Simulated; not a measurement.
Results at the PBE0-D4/def2-TZVP geometry: HOMO–LUMO gap (B3LYP/def2-TZVPP) 3.91 eV; HOMO–LUMO gap (ωB97M-V/def2-TZVPP) 8.51 eV; LUMO energy (PBE/def2-TZVPP) -3.23 eV.

Each molecule was computed in one conformer, which needn't be the lowest.

(1) Which molecule gave them?
A. `O=[CH][Al]([OH])[SiH3]`
B. `F[SiH2]O[SiH2][SiH3]`
C. `B1[CH2][GeH2][O]1`
D. `OC[SiH](F)CF`

Answers

(1) A. The others give `B1[CH2][GeH2][O]1`: 7.16, 11.60, -1.18; `OC[SiH](F)CF`: 7.16, 11.74, -1.04; `F[SiH2]O[SiH2][SiH3]`: 7.20, 11.38, -1.44.

B3LYP here is the variant with VWN-RPA as its local correlation; programs differ in this.

Wall-clock times of runs on species here: PBE0-D4/def2-TZVP vibrational analysis (3 runs), 2.1 to 4.3 min each. They ran on 2 to 4 threads of Arm Neoverse V1 (where recorded). Some shared hosts; development build.
